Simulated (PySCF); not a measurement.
C₄H₅NO, SMILES C1OCC1C#N. Heavy atoms are numbered as in [N:1]#[C:2][CH:3]1[CH2:4][O:5][CH2:6]1. Hydrogens are named by the atom that carries them.

The structure is a stationary point at TPSSh-D3(BJ)/def2-SVP.

Level of theory: PySCF with PBE/def2-TZVP.

ESP charges are fitted to the potential on shells at 1.4 to 2.0 van der Waals radii. Atomic charges (e), one atom of each kind:

```csv
atom,Mulliken,Löwdin,meta-Löwdin,IAO,ESP fit
N1,0.06,(withheld),-0.21,-0.24,-0.42
C2,-0.34,-0.19,0.09,0.12,0.27
C3 (CH),0.07,(withheld),-0.13,-0.18,-0.16
C4 (CH2),-0.04,-0.25,0.01,-0.04,0.13
O5,-0.25,0.16,-0.38,-0.40,-0.35
H on C3,0.13,0.18,0.15,0.18,0.14
H on C4,0.11,(withheld),0.12,0.15,0.06
```

Problem. Some entries are withheld; supply them. (The exact figures need the calculation; the answer reports its results.)

Solution. 
- N1, Löwdin: 0.07
- C3 (CH), Löwdin: -0.23
- H on C4, Löwdin: 0.12

Computed Mayer and Wiberg (Löwdin basis) orders of the bonds:
```csv
bond,Mayer,Wiberg
N1–C2,3.11,3.31
C2–C3,1.01,1.28
C3–C4,0.99,1.10
C4–O5,1.06,1.44
C3–C6,0.99,1.10
O5–C6,1.06,1.44
```
